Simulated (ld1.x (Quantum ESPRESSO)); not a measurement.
Building the ultrasoft potential for cobalt (Co) (PBE, fully relativistic).

ld1.x (Quantum ESPRESSO) 7.5 was run on this input:

```
&input
   title='Co', zed=27., rel=2, dft='PBE', iswitch=3,
   config='[Ar] 3d7 4s1.5 4p0 4f-2', rel_dist='average',
   nld=7, rlderiv=1.95, eminld=-10.0, emaxld=5.0, deld=0.04
 /
 &inputp
   pseudotype=3, tm=.true., lloc=-1, rcloc=0.70,
   nlcc=.true., new_core_ps=.true.,
   file_pseudopw='Co.UPF', file_wfcaegen='ae.wfc', file_wfcncgen='nc.wfc', file_beta='beta', file_chi='chi', file_wfcusgen='us.wfc'
 /
7
3S  1  0   2.00   0.00  1.35  1.55  0.0
4S  2  0   1.50   0.00  1.35  1.55  0.0
3P  2  1   6.00   0.00  0.30  0.35  0.0
4P  3  1   0.00   0.00  0.30  0.35  0.0
3D  3  2   7.00   0.00  1.45  1.80  0.0
3D  3  2   0.00  -0.30  1.45  1.80  0.0
4F  4  3  -2.00   0.20  1.60  1.80  0.0
 &test
   configts(1)='3s2 3p6 3d7 4s1.5 4p0'
 /
```

Command:

```bash
ld1.x < Co.in > Co.out
```

Output (shortened: banner, matrices, multipoles, cross overlaps and the repeated all-electron block are left out):

```
[... start of the log left out ...]
      Wfc   4F  rcut= 1.615  Using Troullier-Martins method
      Wfc-us  4F rcutus= 1.785  Estimated cut-off energy=    43.74 Ry

      Wfc   4F  rcut= 1.615  Using Troullier-Martins method
      Wfc-us  4F rcutus= 1.785  Estimated cut-off energy=    43.74 Ry

       Warning: n=2, l=1 expected 0 nodes, found 1
       Setting wfc to zero for this iteration
       (This warning will only be printed once per wavefunction)

       Zero norm: self consistency problem; state:  2 (l=  1, j=0.5)
       Zero norm: self consistency problem; state:  3 (l=  1, j=1.5)

     ------------------- End of pseudopotential generation -------------------

     Computing logarithmic derivative in   1.95998

       Warning: n=1, l=0 expected 0 nodes, found 1
       Setting wfc to zero for this iteration
       (This warning will only be printed once per wavefunction)

       Zero norm: self consistency problem; state:  1 (l=  0, j=0.5)

       Warning: n=3, l=2 expected 0 nodes, found 2
       Setting wfc to zero for this iteration
       (This warning will only be printed once per wavefunction)

       Zero norm: self consistency problem; state:  4 (l=  2, j=1.5)
       Zero norm: self consistency problem; state:  5 (l=  2, j=2.5)

 %%%%%%%%%%%%%%%%%%%%%%%%%%%%%%%%%%%%%%%%%%%%%%%%%%%%%%%%%%%%%%%%%%%%%%%%%%%%%%
     Error in routine chargeps (1):
     negative rho
 %%%%%%%%%%%%%%%%%%%%%%%%%%%%%%%%%%%%%%%%%%%%%%%%%%%%%%%%%%%%%%%%%%%%%%%%%%%%%%

     stopping ...
```

The run stopped because the pseudo-density turned negative during the self-consistent test, most likely because a state had been found with a wrong node count and its wave set to zero before.

The run took about 4.4 s on one core of a shared server CPU.
